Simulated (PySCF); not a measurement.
# Radial density of Pu⁷³⁺ (plutonium, charge +73)

UHF, [Ar] 3d3, high-spin 4F determinant. Calculation: PySCF 2.14, in an even-tempered Gaussian basis (17 s from 24 bohr⁻², ratio 2.5; 13 p from 31 bohr⁻², ratio 2.5; 7 d from 31 bohr⁻², ratio 2.5; 4 f from 110 bohr⁻², ratio 2.7; 3 g from 170 bohr⁻², ratio 2.7); scalar relativity by spin-free X2C-1e.

| r (bohr) | 4πr²ρ (e/bohr) | 4πr²(ρα − ρβ) |
| --- | --- | --- |
| 0.0110 | 132.3 | 0.0111 |
| 0.0185 | 118.4 | 0.1661 |
| 0.0311 | 162.6 | 1.5474 |
| 0.0523 | 145.8 | 8.9643 |
| 0.0879 | 87.16 | 24.1972 |
| 0.148 | 85.14 | 18.2533 |
| 0.249 | 8.249 | 1.5872 |
| 0.418 | 0.03174 | 0.0076 |

Densities and radii are taken from the X2C orbitals without a picture-change correction, which distorts them close to the nucleus.

Spin-orbit coupling is strong in this species (close to jj coupling), so the high-spin LS determinant is a model state, not a physical level.
